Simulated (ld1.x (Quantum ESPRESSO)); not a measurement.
**Pseudopotential generation for H (Z = 1): TM, LDA (PZ), scalar-relativistic.**

H, norm-conserving Troullier–Martins (Kleinman–Bylander form), made with ld1.x (Quantum ESPRESSO) 7.5 (LDA (PZ), scalar-relativistic). Core none, reference 1s1. Waves: 1s (bound): rc 1.10 bohr; 2p channel at 0.45 Ry: rc 1.25 bohr. Local part: all-electron potential smoothed inside 1.15 bohr (lloc = -1). Core correction: none.

All-electron outer shells of the reference configuration (LDA (PZ), scalar-relativistic, ld1.x):

```csv
shell,level (eV),outermost node (bohr),outermost maximum (bohr)
1s,-6.36,–,1.05
```

Does the generator finish with these settings?

Yes, a potential is produced and its reference levels are reproduced.

Estimate the cutoffs (Ry, on a coarse ladder) from which the occupation-weighted sum of valence levels, in a spherical-Bessel basis at the reference potential, stays within 10 and 1 mRy of its value at 400 Ry.

21 Ry and 40 Ry.

What does a ghost test show?

No extra level below or beside the all-electron valence levels (s, p, d, f tested).

Cost: the run behind this took 0.24 s (wall time) on one thread (processor not recorded).
